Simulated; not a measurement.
Reactions of `N[SiH2][S][AlH2]`.

Program: an electronic-structure code. Geometries: PBE0-D4/def2-TZVP. ΔE: electronic, gas phase. CCSD(T)/CBS is the MP2 limit (def2-TZVPP, def2-QZVPP) plus CCSD(T) − MP2 in def2-TZVPP, frozen cores. This one scheme is used for every species. Double bonds are as drawn, so ΔE can hold a change between cis and trans. Functionals use def2-TZVPP. Each species was taken in one conformer, which may not be the lowest. Close contacts that the SMILES don't draw, and that count in the energies: Al···F 2.03 Å in `N[SiH](F)[CH2][AlH2]`.

```json
{"reaction": "`N[SiH2][S][AlH2]` + `N[SiH](F)[CH2][AlH2]` → `N[SiH2]C[SiH](N)F` + `[AlH2][S][AlH2]`", "HF/CBS(def2) (eV)": "-0.45", "PBE-D4 (eV)": "-0.27", "ωB97X-V (eV)": "-0.30", "CCSD(T)/CBS(def2) (eV)": "-0.33"}
{"reaction": "`N[SiH2][S][AlH2]` + `NCN` → `NCN[SiH2]N` + `[AlH2][SH]`", "HF/CBS(def2) (eV)": "0.02", "PBE-D4 (eV)": "0.19", "ωB97X-V (eV)": "0.11", "CCSD(T)/CBS(def2) (eV)": "0.12"}
{"reaction": "`N[SiH2][S][AlH2]` + `N[SiH](N)F` → `N[SiH2]N[SiH](N)F` + `[AlH2][SH]`", "HF/CBS(def2) (eV)": "-0.04", "PBE-D4 (eV)": "0.08", "ωB97X-V (eV)": "0.00", "CCSD(T)/CBS(def2) (eV)": "0.01"}
{"reaction": "`N[SiH2][S][AlH2]` + H–F → `F[SiH2][S][AlH2]` + NH₃", "HF/CBS(def2) (eV)": "-1.02", "PBE-D4 (eV)": "-0.80", "ωB97X-V (eV)": "-0.88", "CCSD(T)/CBS(def2) (eV)": "-0.84"}
{"reaction": "`N[SiH2][S][AlH2]` → `[NH2][AlH][SiH2]S`", "HF/CBS(def2) (eV)": "0.93", "PBE-D4 (eV)": "0.68", "ωB97X-V (eV)": "0.81", "CCSD(T)/CBS(def2) (eV)": "0.83"}
{"reaction": "`N[SiH2][S][AlH2]` + `O/C=C\\F` → `[AlH2][S][SiH3]` + `N/C(F)=C\\O`", "HF/CBS(def2) (eV)": "1.04", "PBE-D4 (eV)": "0.87", "ωB97X-V (eV)": "0.92", "CCSD(T)/CBS(def2) (eV)": "1.03"}
{"reaction": "`N[SiH2][S][AlH2]` + `N=C(F)S` → `N=C(F)S[SiH2]N` + `[AlH2][SH]`", "HF/CBS(def2) (eV)": "0.05", "PBE-D4 (eV)": "0.07", "ωB97X-V (eV)": "0.04", "CCSD(T)/CBS(def2) (eV)": "0.06"}
{"reaction": "`N[SiH2][S][AlH2]` + `CNC` → `C[N](C)[AlH2]` + `N[SiH2]S`", "HF/CBS(def2) (eV)": "0.38", "PBE-D4 (eV)": "0.37", "ωB97X-V (eV)": "0.35", "CCSD(T)/CBS(def2) (eV)": "0.35"}
{"reaction": "`N[SiH2][S][AlH2]` + `[SiH3]N[SiH3]` → `[AlH2][N]([SiH3])[SiH3]` + `N[SiH2]S`", "HF/CBS(def2) (eV)": "0.28", "PBE-D4 (eV)": "0.29", "ωB97X-V (eV)": "0.25", "CCSD(T)/CBS(def2) (eV)": "0.24"}
{"reaction": "`N[SiH2][S][AlH2]` + `C=CC` → `C/C=[CH]/[AlH2]` + `N[SiH2]S`", "HF/CBS(def2) (eV)": "1.20", "PBE-D4 (eV)": "1.23", "ωB97X-V (eV)": "1.21", "CCSD(T)/CBS(def2) (eV)": "1.25"}
```

Largest T1 diagnostic: 0.014, for `N=C(F)S`.

Wall-clock times of runs on species here (2 to 15 atoms): PBE-D4/def2-TZVPP single point (25 runs), 0.2 to 5.5 s each on 2 to 4 threads, plus one NVIDIA H100 GPU for 2 of the runs; wB97X-V/def2-TZVPP single point (25 runs), 0.4 to 16 s each on 2 to 4 threads, plus one NVIDIA H100 GPU for 2 of the runs; PBE0-D4/def2-TZVP relaxation (25 runs), 0.76 s to 3.4 min each on 2 to 4 threads, plus one NVIDIA H100 GPU for 2 of the runs; PBE0-D4/def2-TZVP vibrational analysis (21 runs), 1.2 s to 6.3 min each on 2 to 4 threads. They ran on various AMD EPYC, Arm Neoverse and Intel Xeon processors (where recorded). Some hosts and some GPUs were shared with other jobs. The program was a development build.
